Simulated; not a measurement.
Reactions of C₂H₆BFSi, SMILES `BC=C(F)[SiH3]`.

Isolated molecules relaxed with PBE0-D4/def2-TZVP; ΔE leaves out vibrations. CCSD(T)/CBS is the MP2 limit (def2-TZVPP, def2-QZVPP) plus CCSD(T) − MP2 in def2-TZVPP, frozen cores. This one scheme is used for every species. Double bonds are as drawn, so ΔE can hold a change between cis and trans. DFT in def2-TZVPP. def2 core potentials past Kr. For Ga, Sn outer-core shells are correlated without core-valence functions, which leaves a few kJ/mol of doubt a bond. Scalar relativity is left out up to krypton. One conformer a species, not always the lowest. Close contacts that the SMILES don't draw, and that count in the energies: O···B 1.81 Å in `BC(O)(F)Cl`.

```tsv
reaction	MP2/CBS(def2) (eV)	ωB97M-V (eV)	HF/CBS(def2) (eV)	ωB97X-V (eV)	CCSD(T)/CBS(def2) (eV)
`B/C=C(\F)[SiH3]` + `OC(F)Cl` → `BC(O)(F)Cl` + `C=C(F)[SiH3]`	0.59	0.55	0.93	0.57	0.58
`B/C=C(\F)[SiH3]` + `N#CO` → `BOC#N` + `C=C(F)[SiH3]`	-1.01	-1.00	-1.14	-1.01	-1.03
`B/C=C(\F)[SiH3]` + `C#CN` → `BC#CN` + `C=C(F)[SiH3]`	-0.55	-0.65	-0.62	-0.64	-0.59
`B/C=C(\F)[SiH3]` + `C=C` → `B/C=C(\F)C=C` + SiH₄	-0.21	-0.18	-0.20	-0.19	-0.17
`B/C=C(\F)[SiH3]` + `[CH3][SnH2][F]` → `B[CH2][SnH2][F]` + `C=C(F)[SiH3]`	-0.04	-0.01	0.08	0.02	-0.04
`B/C=C(\F)[SiH3]` + `[SH][SnH2][Cl]` → `[SiH3][SnH2][SH]` + `B/C=C(\F)Cl`	1.16	1.13	1.41	1.12	1.16
`B/C=C(\F)[SiH3]` + `CC(C)N` → `BNC(C)C` + `C=C(F)[SiH3]`	-1.33	-1.34	-1.26	-1.32	-1.34
`B/C=C(\F)[SiH3]` + `[NH2][Ga]([Cl])[Cl]` → `[SiH3][Ga]([Cl])[Cl]` + `B/C=C(/N)F`	0.10	-0.09	0.04	-0.08	0.07
`B/C=C(\F)[SiH3]` + `CC(C)(C)C` → `BC(C)(C)C` + `C/C=C(\F)[SiH3]`	0.36	0.34	0.37	0.33	0.35
`B/C=C(\F)[SiH3]` + `C=CB(C)Cl` → `C=CB(C)[SiH3]` + `B/C=C(\F)Cl`	1.81	1.75	1.91	1.70	1.76
```

Largest T1 diagnostic: 0.016, for `BOC#N`.

Wall times of runs on species here (4 to 17 atoms): PBE0-D4/def2-TZVPP single point (26 runs), 0.45 to 15 s each on 2 to 4 threads, plus one NVIDIA H100 GPU for one of the runs; PBE0-D4/def2-TZVP vibrational analysis (21 runs), 9 s to 5.4 min each on 2 to 4 threads, plus one NVIDIA H100 GPU for one of the runs. They ran on various AMD EPYC, Arm Neoverse and Intel Xeon processors (where recorded). Some hosts and some GPUs were shared, so the times are rough. The program was a development build.
